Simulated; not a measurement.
Results at the PBE0-D4/def2-TZVP geometry: HOMO energy (PBE0/def2-TZVPP) -6.31 eV; HOMO energy (B3LYP/def2-TZVPP) -6.08 eV; LUMO energy (PBE/def2-TZVPP) -3.40 eV.

Each molecule was computed in one conformer, which needn't be the lowest.

Task: Which molecule gave them?
A. `O=C=C=C[SiH3]`
B. `F[CH2][Zn][F]`
C. `CC(F)C=[Se]`
D. `C=C[Si](O)(O)S`

Result: C. The others give `F[CH2][Zn][F]`: -8.40, -8.24, -1.65; `O=C=C=C[SiH3]`: -6.63, -6.43, -3.84; `C=C[Si](O)(O)S`: -7.37, -7.11, -1.61.

B3LYP here is the variant with VWN-RPA as its local correlation; programs differ in this.

Wall-clock times of runs on species here: PBE0-D4/def2-TZVP vibrational analysis (2 runs), 56 s to 2.6 min each. They ran on 2 threads of Arm Neoverse V1 or Arm Neoverse V2. Shared hosts; development build.
